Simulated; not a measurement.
Values are calculated unless marked as measured or tabulated.
Valence configurations of At II. Code: a radial shooting solver on a logarithmic mesh with Libxc functionals. Model: Dirac Kohn-Sham, BLYP, spin-unpolarised, spherical densities, point nucleus; open shells fill j = l - 1/2 first. Energies are relative to [Hg] 6p4; eigenvalues in eV.

valence                     E (eV)  e(4f5/2)  e(4f7/2)  e(5d3/2)  e(5d5/2)  e(6p1/2)
[Hg] 6p4                     0.000   -205.44   -198.95   -49.904   -45.984   -16.474
[Xe] 4f14 5d10 6s1.5 6p4.5   7.081   -206.46   -199.96   -50.830   -46.898   -16.952
[Xe] 4f14 5d10 6s1 6p5      14.262   -207.45   -200.96   -51.737   -47.794   -17.417
[Xe] 4f14 5d9.5 6s2 6p4.5   16.873   -208.90   -202.41   -52.471   -48.477   -17.321
[Xe] 4f14 5d9 6s1.5 6p5.5   42.263   -213.35   -206.85   -55.899   -51.821   -18.605
[Xe] 4f14 5d8.5 6s2 6p5.5   53.389   -215.85   -209.35   -57.546   -53.405   -18.973
[Xe] 4f14 5d8 6s2 6p6       73.024   -219.34   -212.83   -60.057   -55.843   -19.781
[Xe] 4f13.5 5d10 6s2 6p4.5  95.433   -216.41   -209.83   -53.606   -49.509   -17.403
[Xe] 4f13 5d10 6s2 6p5      196.00   -227.53   -220.86   -57.351   -53.075   -18.327

NIST lists [Hg] 6p4 as the ground configuration; this level of theory agrees among the configurations tried. The energies are those of spherical spin-averaged densities, not of single terms.

Timing: 9 timed runs behind this took 0.2 s of wall time each, on one thread (processor not recorded).
